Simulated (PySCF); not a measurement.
# A survey of ²⁹Si NMR shifts

- GFN2-xTB geometry
- shielding tensors at PBE0/pcSseg-1 (GIAO)
- program: PySCF
- relativity neglected, no solvent model, equivalent nuclei averaged, one conformer

Shieldings were converted by a linear fit to measured shifts: ²⁹Si (scatter 8.9 ppm rms, 25.8 ppm with the 6 outliers that the fit left out vs TMS, solution or neat liquid). A few per cent of atoms miss by over 2 rms, more outside the fitted compound classes.

Task: Give the ²⁹Si shifts of `C[SiH2][Si@@H](F)SC`, `F[SiH2]C[SiH2][SiH2]F`, `CS[Si@@H]1NCC[Si@H]1N`, `CC[Si@@H](F)S[SiH3]`, `CS[SiH2][SiH2]CF`, `F[C@@H]([SiH3])[Si@H](F)[SiH3]`, `C[SiH2][C@H](F)[SiH2]S`, `C[C@H](F)[SiH2]S[SiH3]`.

Result: 
```csv
compound,environment,δ (ppm)
[CH3:1][SiH2:2][Si@@H:3]([F:4])[S:5][CH3:6],"Si3: silicon bonded to F, S, Si, H",22.8
[CH3:1][SiH2:2][Si@@H:3]([F:4])[S:5][CH3:6],"Si2: silicon bonded to C, Si, 2 H",-73.5
[F:1][SiH2:2][CH2:3][SiH2:4][SiH2:5][F:6],"Si5: silicon bonded to F, Si, 2 H",2.8
[F:1][SiH2:2][CH2:3][SiH2:4][SiH2:5][F:6],"Si2: silicon bonded to C, F, 2 H",2.1
[F:1][SiH2:2][CH2:3][SiH2:4][SiH2:5][F:6],"Si4: silicon bonded to C, Si, 2 H",-74.4
[CH3:1][S:2][Si@@H:3]1[NH:4][CH2:5][CH2:6][Si@H:7]1[NH2:8],"Si3: silicon bonded to N, S, Si, H, in a 5-membered ring",-15.6
[CH3:1][S:2][Si@@H:3]1[NH:4][CH2:5][CH2:6][Si@H:7]1[NH2:8],"Si7: silicon bonded to C, N, Si, H, in a 5-membered ring",-26.2
[CH3:1][CH2:2][Si@@H:3]([F:4])[S:5][SiH3:6],"Si3: silicon bonded to C, F, S, H",14.7
[CH3:1][CH2:2][Si@@H:3]([F:4])[S:5][SiH3:6],"Si6: silicon bonded to S, 3 H",-56.9
[CH3:1][S:2][SiH2:3][SiH2:4][CH2:5][F:6],"Si3: silicon bonded to S, Si, 2 H",-45.7
[CH3:1][S:2][SiH2:3][SiH2:4][CH2:5][F:6],"Si4: silicon bonded to C, Si, 2 H",-68.2
[F:1][C@@H:2]([SiH3:3])[Si@H:4]([F:5])[SiH3:6],"Si4: silicon bonded to C, F, Si, H",12.7
[F:1][C@@H:2]([SiH3:3])[Si@H:4]([F:5])[SiH3:6],"Si3: silicon bonded to C, 3 H",-64.9
[F:1][C@@H:2]([SiH3:3])[Si@H:4]([F:5])[SiH3:6],"Si6: silicon bonded to Si, 3 H",-105.6
[CH3:1][SiH2:2][C@H:3]([F:4])[SiH2:5][SH:6],"Si5: silicon bonded to C, S, 2 H",-36.3
[CH3:1][SiH2:2][C@H:3]([F:4])[SiH2:5][SH:6],"Si2: silicon bonded to 2 C, 2 H",-39.9
[CH3:1][C@H:2]([F:3])[SiH2:4][S:5][SiH3:6],"Si4: silicon bonded to C, S, 2 H",-28.8
[CH3:1][C@H:2]([F:3])[SiH2:4][S:5][SiH3:6],"Si6: silicon bonded to S, 3 H",-51.6
```

Time and hardware: 8 timed runs behind this (PBE0/pcSseg-1 NMR shielding; inputs of 14 to 20 atoms) took 19 s to 1.8 min of wall time each (median 35 s), on one thread of various Arm Neoverse and Intel Xeon processors. The hosts were shared with other jobs.
